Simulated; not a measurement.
All-electron atom: K16+ in [He] 2s0.75 3s0.25 (fractional occupations, a model configuration).

Calculated with a radial shooting solver on a logarithmic mesh with Libxc functionals: scalar-relativistic Kohn-Sham, BLYP, spin-polarised, spherical densities, finite nucleus; open shells are filled with parallel spins first; Fermi nuclear charge, rms radius 3.4349 fm.

Energy parts (hartree):
| part | energy |
|---|---|
| total | -383.63240 |
| kinetic | 387.11396 |
| electron-nucleus | -788.60176 |
| Hartree | 31.00174 |
| exchange-correlation | -13.14633 |

Orbitals (lengths in bohr, moments of r in powers of bohr):
[
 {"orbital": "1s up", "occ.": "1", "eigenvalue (hartree)": "-162.1929", "<r^4>": "0.0001902", "<1/r>": "18.84"},
 {"orbital": "1s down", "occ.": "1", "eigenvalue (hartree)": "-162.0522", "<r^4>": "0.0001896", "<1/r>": "18.84"},
 {"orbital": "2s up", "occ.": "0.75", "eigenvalue (hartree)": "-37.27159", "<r^4>": "0.02834", "<1/r>": "4.457"},
 {"orbital": "3s up", "occ.": "0.25", "eigenvalue (hartree)": "-15.89220", "<r^4>": "0.6629", "<1/r>": "1.925"}
]

The highest occupied level is 3s up at -432.45 eV. Spin moment in Bohr magnetons: 1.

Timing: the calculation behind this took 0.11 s (wall time) on one thread (processor not recorded).
